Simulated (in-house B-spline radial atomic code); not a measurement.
## Neutral americium: [Rn] 5f6 7s2 9d1 (an excited or competing configuration)

Method: Dirac-Hartree-Fock, average of configuration, Fermi nucleus of rms radius 5.9048 fm. Calculated with a radial B-spline atomic code at the basis-set limit.

Z_r = [3n² - l(l+1)]/(2<r>); Z_e = n√(-2ε); the last column is Slater's effective charge. Values are occupation-weighted means over j. An effective charge above Z reflects the relativistic contraction of the inner shells.

```tsv
shell	electrons	ε (eV)	<r> (bohr)	Z_r	Z_e	Slater
1s	2	-125920	0.01302	115.25	96.20	94.70
2s	2	-24012	0.05377	111.58	84.02	90.85
2p	6	-20156	0.05047	99.07	76.98	90.85
3s	2	-6219.8	0.1401	96.37	64.14	83.75
3p	6	-5126.3	0.1441	86.74	58.23	83.75
3d	10	-4039.6	0.133	78.95	51.69	73.85
4s	2	-1669.4	0.3036	79.04	44.31	67.25
4p	6	-1301.9	0.3255	70.66	39.13	67.25
4d	10	-892.25	0.3396	61.84	32.39	55.85
4f	14	-488.95	0.3337	53.94	23.98	44.45
5s	2	-399.09	0.6307	59.46	27.08	37.35
5p	6	-279.45	0.7044	51.81	22.66	37.35
5d	10	-139.08	0.8272	41.71	15.99	23.85
6s	2	-71.826	1.393	38.77	13.79	12.15
6p	6	-39.418	1.697	31.23	10.21	12.15
5f	6	-19.487	1.241	25.39	5.98	15.25
7s	2	-10.992	3.704	19.85	6.29	3.85
9d	1	-0.48988	38.9	3.05	1.71	1.00
```

The least bound orbital is 9d5/2 at -0.4879 eV, and it is also the most diffuse (<r> = 39.07 bohr). The part-filled 5f shell lies below the filled 7s shell in orbital energy.

Spin-orbit splittings of the orbital energies (j = l + 1/2 above j = l - 1/2 when positive): 2p 4499 eV, 3p 1056 eV, 3d 208.7 eV, 4p 283.1 eV, 4d 51.86 eV, 4f 13.71 eV, 5p 69.19 eV, 5d 10.61 eV, 6p 12.32 eV, 5f 1.216 eV, 9d 0.004886 eV.

For the 1s electron the small component carries 13.7 % of the norm, the zero-frequency Breit interaction raises the level by 572.1 eV, self-energy by 399.4 eV, and vacuum polarisation lowers it by 104.4 eV.

The density falls to 0.001 bohr⁻³ at 4.961 bohr; Σ<r²> = 1786.4 bohr² gives, by the non-relativistic formula and without the paramagnetism of open shells, a Langevin diamagnetic susceptibility of -1415×10⁻⁶ cm³/mol.

Cost: the run behind this needed 10 s of wall time on one thread (processor not recorded).
